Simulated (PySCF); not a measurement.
Species: Ga(TeMe2)Me3, C5H15GaTe.
SMILES: `C[Te](C)->[Ga]([CH3])([CH3])[CH3]`

The closed-shell ground state was solved at several levels (PySCF, density fitting, gas phase). Isolated species at its PBE0-D3(BJ)/def2-SVP geometry, gas phase. Atoms past krypton carry effective core potentials; spin–orbit coupling is left out.

| level | basis functions | total energy (Eh) | HOMO (eV) | LUMO (eV) | gap (eV) | dipole (D) |
| --- | --- | --- | --- | --- | --- | --- |
| PBE/pcSseg-1 (pcSseg-2 on Ga, def2-TZVP on Te) | 273 | -2391.8772 | -5.61 | -1.74 | 3.87 | 3.49 |
| B3LYP/pcSseg-1 (pcSseg-2 on Ga, def2-TZVP on Te) | 273 | -2392.6225 | -6.46 | -1.15 | 5.31 | 3.52 |
| wB97X-D/def2-SVPD | 293 | -2392.1312 | -8.37 | 0.63 | 9.00 | 3.56 |

Question: What might PBE0/pcSseg-1 (pcSseg-2 on Ga, def2-TZVP on Te) (273 basis functions) give for the same quantities?

Answer: Total energy -2391.9683 Eh, HOMO -6.67 eV, LUMO -0.92 eV, gap 5.75 eV, dipole 3.57 D.

Question: Over all these levels, which gives the widest orbital gap and which the narrowest?

Answer: wB97X-D/def2-SVPD (range-separated hybrid) has the widest, 9.00 eV, and PBE/pcSseg-1 (pcSseg-2 on Ga, def2-TZVP on Te) (GGA) the narrowest, 3.87 eV. Functional and basis both differ between the two, so the spread mixes both effects.

Question: In the pcSseg-1 (pcSseg-2 on Ga, def2-TZVP on Te) basis, how does the gap go with the fixed share of exact exchange?

Answer: PBE (0 %) 3.87 eV; B3LYP (20 %) 5.31 eV; PBE0 (25 %) 5.75 eV. Each rise in the share widens the gap here.

Question: How far do the dipole and the HOMO energy spread over the levels?

Answer: The dipole runs from 3.49 to 3.57 D (mean 3.53 D) and the HOMO from -8.37 to -5.61 eV.

Note: wB97X-D ran without an empirical dispersion term, which enters the total energy and its gradient alone.

Timing: 4 timed runs behind this (inputs of 22 atoms) needed 70 s to 2.8 min of wall time each, on one thread of Arm Neoverse V1. For example: TDDFT wB97X-D/def2-SVPD, 2.8 min. The hosts were shared with other jobs.
